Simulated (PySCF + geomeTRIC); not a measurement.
Species: C₃H₇NO, SMILES `CN(C)C=O` (charge 0, multiplicity 1).

**Question.** Give a relaxed geometry from TPSSh-D3(BJ)/def2-TZVP (PySCF + geomeTRIC).

**Answer.** Several could match; the one computed here: the end point of this relaxation (other conformers can exist; outside a Z-matrix the atoms follow the SMILES, hydrogens last).
Cartesian coordinates (Å) in one orientation:
```xyz
12

C     -0.852    -1.069    -0.190
N      0.151    -0.034    -0.026
C     -0.288     1.288     0.363
C      1.465    -0.313    -0.238
O      1.916    -1.395    -0.568
H     -1.391    -1.231     0.749
H     -0.341    -1.984    -0.483
H     -1.572    -0.784    -0.963
H     -0.802     1.260     1.330
H      0.580     1.944     0.446
H     -0.974     1.707    -0.381
H      2.104     0.574    -0.073
```
